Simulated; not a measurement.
# C2HFGa: structure from calculated spectroscopic constants

These gas-phase data were calculated for one isomer of C2HFGa at r2SCAN-D4/def2-SVP (harmonic, unscaled wavenumbers; equilibrium rotational constants with average atomic masses):

* rotational constants: 13.79, 2.701, 2.259 GHz
* all wavenumbers above 1500 cm⁻¹: 3181, 1614

Candidates:

(1) `F/[C]=[CH]\[Ga]`, a doublet
(2) `F/[C]=[CH]/[Ga]`, a doublet
(3) `C#[C][Ga][F]`, a doublet

Problem. Which candidate do the data belong to? Where the bands don't settle it, estimate the moments of inertia from typical bond lengths.

Solution. Candidate (1). No mode falls between 3300 and 3560 cm⁻¹, where the ≡C–H stretch of (3) would stand. The rotational constants decide the rest: (2) would give 30.99, 1.872, 1.765 GHz.

The same quantities for all candidates:

```tsv
	rotational constants (GHz)	wavenumbers above 1500 cm⁻¹	E above the lowest, r2SCAN-D4/def2-SVP (kcal/mol)
(1)	13.79, 2.701, 2.259	3181, 1614	31.6
(2)	30.99, 1.872, 1.765	3092, 1705	35.7
(3)	18.19, 2.758, 2.395	3448, 2091	0.0
```

Harmonic stretches to hydrogen usually lie a few per cent above observed fundamentals. Open shells are spin-unrestricted. Programs: an electronic-structure code.

Cost: 6 timed runs behind this (inputs of 5 atoms) needed 63 s to 2.1 min of wall time each (median 95 s), on one thread of Arm Neoverse V2. Launch command: `dft run input.yaml --threads 1 --pin off --max-ram 2610MiB --events-out events.jsonl --progress --plain --runs-dir runs`. The hosts were shared, so the times are rough. The program was a development build.
